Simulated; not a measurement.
Reactions of CH₆ClNSi₂, SMILES `Cl[SiH]1C[SiH2]N1`.

Isolated molecules relaxed with PBE0-D4/def2-TZVP; ΔE leaves out vibrations. CCSD(T)/CBS adds triple-zeta CCSD(T) − MP2 to the extrapolated MP2 energy (def2 sets, frozen cores). This one scheme is used for every species, atoms too. Open shells (•) are unrestricted, without spin–orbit coupling. Spin–orbit coupling would lower the free atoms: a little for C, Cl, Si. Each species was taken in one conformer, which may not be the lowest.

(1) Order these by ΔE at CCSD(T)/CBS, lowest first. (Estimate.)
A. `Cl[SiH]1C[SiH2]N1` → `C=N[SiH]([SiH3])Cl`
B. `Cl[SiH]1C[SiH2]N1` + `[AlH3]` → `[AlH2][SiH]1C[SiH2]N1` + HCl
C. `Cl[SiH]1C[SiH2]N1` → C• + Cl• + 6 H• + N• + 2 Si•
D. `Cl[SiH]1C[SiH2]N1` → `[SiH3][C@@H]1N[Si@H]1Cl`
E. `Cl[SiH]1C[SiH2]N1` + H₂ → `C1[SiH2]N[SiH2]1` + HCl

Largest T1 diagnostic: 0.013, for `C=N[SiH]([SiH3])Cl`.

Results:

(1) E (+97.8 kJ/mol), B (+124.2 kJ/mol), A (+213.3 kJ/mol), D (+271.3 kJ/mol), C (+3927.2 kJ/mol).

Wall-clock times of runs on species here: PBE0-D4/def2-TZVP vibrational analysis (6 runs), 0.15 s to 3.6 min each. They ran on 2 to 4 threads of Arm Neoverse V2 (where recorded). Some shared hosts; development build.
